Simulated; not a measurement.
A geometry optimisation was started from the structure below. Be3O3, start arrangement: pentagonal pyramid, atoms in the order Be-O-Be-O-Be-O.

```xyz
6

Be     1.4090     0.0000    -0.1463
O      0.4354     1.3401    -0.1463
Be    -1.1399     0.8282    -0.1463
O     -1.1399    -0.8282    -0.1463
Be     0.4354    -1.3401    -0.1463
O      0.0000     0.0000     0.7316
```
Charge 0, spin multiplicity 1.

Problem. Does this structure survive relaxation with PBE0-D3(BJ)/def2-TZVP, restricted, and what comes out?

Solution. After 13 energy evaluations the energy has fallen by 1358.6 kJ/mol and the atoms rearrange to a network that is planar, 9 bonds (3 Be with 4 neighbours, 3 O with 2 neighbours). Against the start: No longer counted as bonds: Be3–O6 (1.66 → 2.85 Å). Newly counted as bonds: Be1–Be3 (2.68 → 2.18 Å), Be3–Be5 (2.68 → 2.18 Å). The end point (D3h): minimum.

Final geometry:
```xyz
6

Be     1.0471     0.5870     0.3779
O      0.2842     1.4939    -0.4616
Be    -0.8221     0.5960    -0.7434
O     -1.3223    -0.7413    -0.4772
Be    -0.2250    -1.1830     0.3656
O      1.0381    -0.7526     0.9389
```

The multiplicity was held at 1; other spin states were not compared, and one may lie lower. Bonds are judged by distance (1.2 times the sum of covalent radii, 1.32 for bridging hydrogen, 1.5 where pieces are held stiffly; atoms across a flat four-ring of two O, N, S or halogen bridges, and doubly bridged s-block atoms, are not joined).

The first relaxation and Hessian took around 100 core-seconds (rough).
